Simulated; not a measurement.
A nudged elastic band was laid between two geometries of BClF2 + H4Si (9 atoms, charge 0, multiplicity 1).

Method: RKS B3LYP-D4/6-31G* in the program.

```json
{
 "movable images": "7",
 "climbing image": "yes",
 "spring": "5.0 eV/Å²",
 "optimiser": "quadratic models (default)",
 "start path": "through a guess of the saddle point",
 "force threshold": "0.05 eV/Å",
 "iteration limit": "50",
 "end points": "relaxed"
}
```

Image 0:

```xyz
9
Properties=species:S:1:pos:R:3
B 0.074 0.668 -0.239
F -0.561 1.385 0.662
Cl 1.764 0.977 -0.593
F -0.576 -0.278 -0.887
Si 0.440 -2.700 1.219
H -0.911 -3.172 0.824
H 1.342 -2.708 0.041
H 0.993 -3.580 2.281
H 0.339 -1.314 1.750
```

Image 8:

```xyz
9
Properties=species:S:1:pos:R:3
B 0.055 -0.661 -0.276
F 0.681 0.402 1.987
Cl 1.062 0.080 -1.527
F -1.073 -0.014 0.033
Si 0.518 -2.439 0.579
H 0.305 -3.535 -0.408
H 1.942 -2.450 0.996
H -0.349 -2.696 1.760
H -0.236 0.590 1.914
```

Task: Which bonds break or form, and what moves?

Result: Bonds broken: B1–F2, Si5–H9. Bonds formed: B1–Si5, F2–H9. BClF2 + H4Si becomes BClFH3Si + FH.

Task: What energy profile does the band end with?

Result: The run converged. The highest image is number 4 of 0 to 8, 283.0 kJ/mol above the first end and 99.1 kJ/mol above the last; the last end lies 183.9 kJ/mol above the first. Neighbouring images differ by up to 2.2 eV, so the band resolves the path poorly. A vibrational analysis at the climbing image gives 2 clearly imaginary modes (1144i, 83i cm⁻¹): a point of higher order, so a lower path passes nearby. The orbitals stay closed-shell, which can raise the energy where a bond breaks towards radicals; this wasn't checked here.

```csv
image,path coordinate (Å),energy (kJ/mol),B1–F2 (Å),Si5–H9 (Å),B1–Si5 (Å)
0,0.00,0.0,1.31,1.49,3.69
1,0.83,1.3,1.31,1.49,3.69
2,1.66,8.2,1.32,1.48,3.40
3,2.50,66.3,1.34,1.50,2.79
4,3.33,283.0,1.64,1.90,2.22
5,4.23,204.7,2.20,2.50,2.05
6,5.12,193.2,2.49,2.93,2.03
7,6.02,187.3,2.52,3.21,2.03
8,6.91,183.9,2.58,3.40,2.03
```

Task: What is the geometry of the highest image?

Result: 
```xyz
9
Properties=species:S:1:pos:R:3
B 0.148 -0.243 0.027
F -0.059 0.534 1.456
Cl 1.616 0.401 -0.772
F -1.013 -0.179 -0.628
Si 0.469 -2.305 0.784
H -0.629 -3.074 0.153
H 1.799 -2.713 0.279
H 0.428 -2.567 2.256
H 0.144 -0.576 1.502
```

The band took 21 iterations and roughly 15 core-minutes.

Time of the run: 7.8 min on 2 threads of Intel(R) Xeon(R) Platinum 8175M CPU @ 2.50GHz (Skylake/Cascade Lake) (shared host), peak memory 0.21 GiB.
